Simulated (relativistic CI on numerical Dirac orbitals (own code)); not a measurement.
Calculated at this level of theory: Dirac-Coulomb-Breit CI, separate exchange-only KLI orbitals for each configuration, QED by a radiative potential, unscaled Slater integrals (own radial code, finite nucleus).

The strongest absorption lines from the ground level of an ion, among the configurations computed and to levels below about 12400 eV (vacuum wavelength in nm, gf): 0.13447 (0.061), 0.13854 (0.072), 0.18153 (0.15), 0.19281 (0.00055), 0.19722 (0.27), 0.33172 (0.00019), 0.77671 (0.89), 5.1338 (0.046).

Task: Which ion is it?
A. Cm82+
B. Cm84+
C. Ds98+
D. Lr91+

Result: B. Cm84+ has 12 electrons and the ground level 3s² ¹S0; the strongest line goes to 3s3p ¹P°1. The pattern of lines fixes the number of electrons, and along that sequence the line energies rise steadily with the charge (about as its square where n changes within one kind of shell, about linearly where n is kept but much faster in heavy ions where fine structure, which grows about as Z⁴, sets the gap, and irregularly where shells cross), which fixes Z. Configurations outside the model, such as inner-shell arrays, can give stronger lines. At this charge energies of transitions that change n are usually good to better than 1 %, and those within a shell (Δn = 0) to a few per cent.

LS names give the leading component of a level, which can be under half, so a name can repeat, a term be missing and a line seem to break the LS rules.

Cost: the run behind this took 0.69 s on one thread (processor not recorded).
